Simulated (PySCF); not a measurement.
An unknown gives this computed stick spectrum. Method used: TDDFT PBE0/def2-SVPD, vertical, gas phase, core orbitals frozen in the response (PySCF). Geometries: GFN2-xTB, one conformer each.

| state | λ (nm) | f |
| --- | --- | --- |
| S1 | 199.9 | 0.028 |
| S2 | 190.8 | 0.0027 |
| S3 | 182.8 | 0.013 |
| S4 | 178.2 | 0.212 |
| S5 | 171.5 | 0.0034 |
| S6 | 166.3 | 0.0023 |

Triplets computed (Tamm–Dancoff): 4.23, 5.97 eV.

Orbital energies (eV): HOMO-3 -10.11, HOMO-2 -9.40, HOMO-1 -7.97, HOMO -7.41, LUMO -0.15, LUMO+1 0.54, LUMO+2 0.66.

Question: Which structure fits? All have the formula C5H5F3O.
A. `FC(F)(F)C(=C)OC=C`
B. `FC(F)=C(F)[C@@H]1CCO1`
C. `C=C/C(=C\F)OC(F)F`
D. `O=C(F)[C@@]1(F)CC[C@H]1F`

Answer: B. Its S1, at 6.20 eV, is the highest among the candidates; the nearest of the others has S1 at 5.82 eV. S1 is HOMO-1→LUMO (46%), HOMO→LUMO (44%). Löwdin shares by element: HOMO carbon 47% or more, oxygen 14%, fluorine 10% or more (atoms not listed hold the other 29%); LUMO carbon 55% or more, oxygen 8% (atoms not listed hold the other 37%). At the same level the other candidates give, for their lowest levels:
- `C=COC(=C)C(F)(F)F`: 216 nm (f 0.298); 188 nm (f 0.041); 182 nm (f 0.052); 167 nm (f 0.023); 165 nm (f 0.003); T1 3.90 eV; HOMO -7.28, LUMO -0.83 eV
- `C=C/C(=C\F)OC(F)F`: 222 nm (f 0.457); 187 nm (f 0.007); 182 nm (f 0.130); 181 nm (f 0.007); 172 nm (f 0.014); T1 3.13 eV; HOMO -7.12, LUMO -1.32 eV
- `O=C(F)[C@@]1(F)CC[C@H]1F`: 213 nm (f 0.003); 175 nm (f 0.050); 170 nm (f 0.002); 161 nm (f 0.012); 149 nm (f 0.006); T1 5.20 eV; HOMO -9.19, LUMO -1.26 eV

Shape of the structure used: `[F:1][C:2]([F:3])=[C:4]([F:5])[C@@H:6]1[CH2:7][CH2:8][O:9]1`: C2–C4–C6–C7 60°.

Run times: 4 timed runs behind this (TDDFT PBE0/def2-SVPD; inputs of 14 atoms) took 49 s to 2 min of wall time each, on one thread of Arm Neoverse V2 (where recorded). Some hosts were shared with other jobs.
